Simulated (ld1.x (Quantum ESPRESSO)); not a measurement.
## Building the ultrasoft potential for Sn (Z = 50) (revPBE, scalar-relativistic).

- Element: Sn (Z = 50)
- Generator: ld1.x (Quantum ESPRESSO) 7.5
- Type: ultrasoft
- Functional: revPBE
- Relativity: scalar-relativistic
- Frozen core: [Ar] 3d10
- Valence charge: 22
- Reference configuration: 4s2 4p6 4d10 5s2 5p2
- Partial waves: 4s (bound): rcut 1.05, rcutus 1.25 bohr; 5s (bound): rcut 1.05, rcutus 1.25 bohr; 4p (bound): rcut 1.35, rcutus 1.45 bohr; 5p (bound): rcut 1.35, rcutus 1.45 bohr; 4d (bound): rcut 1.50, rcutus 1.60 bohr; 4d channel at -0.55 Ry: rcut 1.50, rcutus 1.60 bohr
- Local potential: all-electron potential smoothed inside 1.40 bohr (lloc = -1)
- Core correction: a·sin(br)/r model core, default radius (core density twice the valence density)
- Augmentation charge: PSQ, radius 0.90 bohr

All-electron outer shells of the reference configuration (revPBE, scalar-relativistic, ld1.x):

| shell | level (eV) | outermost node (bohr) | outermost maximum (bohr) |
| --- | --- | --- | --- |
| 3p | -698.78 | 0.14 | 0.30 |
| 3d | -473.37 | – | 0.25 |
| 4s | -133.94 | 0.40 | 0.74 |
| 4p | -89.70 | 0.41 | 0.79 |
| 4d | -25.82 | 0.39 | 0.88 |
| 5s | -10.48 | 0.98 | 2.01 |
| 5p | -3.64 | 1.09 | 2.55 |

Does the generator finish with these settings?

No. ld1.x (Quantum ESPRESSO) 7.5 stopped with "chargeps: negative rho": the spherical valence density built from the smooth waves and the augmentation charge turned negative at some radius.

Timing: the run behind this lasted 0.61 s of wall time on one thread (processor not recorded).
